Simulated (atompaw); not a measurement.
PBE PAW (atompaw) dataset for silver, scalar-relativistic all-electron reference.

* Element: silver (Ag)
* Generator: atompaw 4.2.0.5
* Type: PAW
* Functional: PBE
* Relativity: scalar-relativistic
* Frozen core: [Ar] 3d10
* Valence charge: 19
* Reference configuration: 4s2 4p6 4d9 5s0 5p0 (charge +2)
* Partial waves: 4s (bound): rc 1.35 bohr; 5s (bound, empty): rc 1.55 bohr; 4p (bound): rc 1.65 bohr; 5p (bound, empty): rc 1.70 bohr; 4d (bound): rc 1.55 bohr; 4d channel at -0.95 Ry: rc 1.55 bohr
* Local potential: bessel scheme, radius 1.30 bohr
* Core correction: smooth core density matched at 1.00 bohr
* Augmentation charge: besselshape compensation charge, radius 1.45 bohr; PAW radius 1.70 bohr; waves and projectors: custom rrkj vanderbiltortho

All-electron outer shells of the reference configuration (PBE, scalar-relativistic, ld1.x):

```tsv
shell	level (eV)	outermost node (bohr)	outermost maximum (bohr)
3d	-381.25	–	0.27
4s	-117.60	0.44	0.82
4p	-80.98	0.44	0.87
4d	-28.89	0.43	1.03
5s	-20.79	1.09	2.23
5p	-14.35	1.22	2.68
```

Results:

```
Cutoffs needed                                           : 55 Ry and 90 Ry (the cutoffs (Ry, on a coarse ladder) from which the occupation-weighted sum of valence levels, in a spherical-Bessel basis at the reference potential, stays within 10 and 1 mRy of its value at 400 Ry)
Ghost test                                               : no extra level below or beside the all-electron valence levels (s, p, d, f tested) (spherical-Bessel basis up to 400 Ry, 20 bohr box)
Lowest eigenvalue of the overlap operator                : 0.11 (s channel)
Overlap eigenvalues printed by atompaw (projector basis) : 0.0377, 0.0829, 0.181, 12, 17.4, 4.93e+05
Share of each valence orbital outside the PAW sphere     : 4s 2 %, 5s 86 %, 4p 4 %, 5p 93 %, 4d 20 %
```

Generation and tests took about 1.4 s on one core of a shared server CPU.
